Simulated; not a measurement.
CH7AlGeSi can be A, `[GeH3][Al]1[CH2][SiH2]1`, or B, `[CH2]1[AlH][GeH2][SiH2]1`.

Program: an electronic-structure code. Geometries: PBE0-D4/def2-TZVP. ΔE: electronic, gas phase. CCSD(T)/CBS is the MP2 limit (def2-TZVPP, def2-QZVPP) plus CCSD(T) − MP2 in def2-TZVPP, frozen cores. Functionals use def2-TZVPP. B3LYP here is the variant with VWN-RPA as its local correlation; programs differ in this. For Ge outer-core shells are correlated without core-valence functions, which leaves a few kJ/mol of doubt a bond. Scalar relativity is left out up to krypton.

Question: Which isomer does CCSD(T)/CBS put lower? Give the gap. (Estimate.)

Answer: the program gave: B, by 29.6 kcal/mol.

Question: Give E(B) − E(A) in kcal/mol with B3LYP-D4, ωB97M-V, r2SCAN-D4, HF/def2-TZVPP, MP2/def2-TZVPP, B3LYP, CCSD(T)/def2-TZVPP. (Best estimate.)

Answer: Computed: B3LYP-D4 -28.4, ωB97M-V -29.9, r2SCAN-D4 -27.8, HF/def2-TZVPP -28.6, MP2/def2-TZVPP -30.4, B3LYP -26.4, CCSD(T)/def2-TZVPP -28.5. None reverses the order clearly.

Largest T1 diagnostic: 0.013.

From PBE to PBE0 (25 % exact exchange), in def2-TZVPP and without D4, E(B) − E(A) moves by −1.9 kcal/mol. The D4 term adds −1.9 kcal/mol with B3LYP and −1.0 kcal/mol with PBE0; it sums over pairs of atoms, weighted by their polarisabilities, and B3LYP, whose exchange is more repulsive, gets the larger term.

Wall times of runs on species here (11 atoms): PBE0-D4/def2-TZVPP single point (2 runs), 4.5 to 6.5 s each; B97M-V/def2-TZVPP single point, 15 s; MP2/def2-QZVPP single point (2 runs), 37 s each; PBE0-D4/def2-TZVP vibrational analysis, 3.4 min. They ran on 4 threads of Arm Neoverse V1. The hosts were shared, and the program was a development build.
